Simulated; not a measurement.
Task: Pa43+, 48 electrons, occupied as [Kr] 4d10 4f2. All-electron calculation, scalar-relativistic Kohn-Sham, PBE, spin-polarised, spherical densities, finite nucleus; open shells are filled with parallel spins first (spin-orbit coupling, left out, can overturn this in heavy ions); Fermi nuclear charge, rms radius 5.6995 fm. Program: a radial shooting solver on a logarithmic mesh with Libxc functionals. Some entries of the table are withheld. Estimate them.

orbital,occ.,eigenvalue (hartree),<r^2> (bohr^2)
1s down,1,-4216.944,0.0002701
1s up,1,-4216.944,0.0002701
2s up,1,-840.8887,0.004041
2s down,1,-840.8839,0.004041
2p up,3,-712.9890,0.003591
2p down,3,-712.9847,0.003591
3s up,1,-261.9361,0.02561
3s down,1,-261.8048,0.02559
3p up,3,-226.1801,0.02721
3p down,3,-226.0418,0.02719
3d up,5,-194.8891,0.02255
3d down,5,-194.7831,0.02253
4s up,1,-110.5792,0.1076
4s down,1,-110.4021,0.1077
4p up,3,-97.97962,0.1205
4p down,3,-97.81678,0.1206
4d up,5,(1),0.1230
4d down,5,(2),0.1232
4f up,2,(3),0.1057
4f down,0,(4),0.1060

Result: 
(1) 4d up eigenvalue (hartree): -85.71962
(2) 4d down eigenvalue (hartree): -85.55566
(3) 4f up eigenvalue (hartree): -73.95343
(4) 4f down eigenvalue (hartree): -73.75361

The calculation behind this took 0.21 s (wall time) on one thread (processor not recorded).
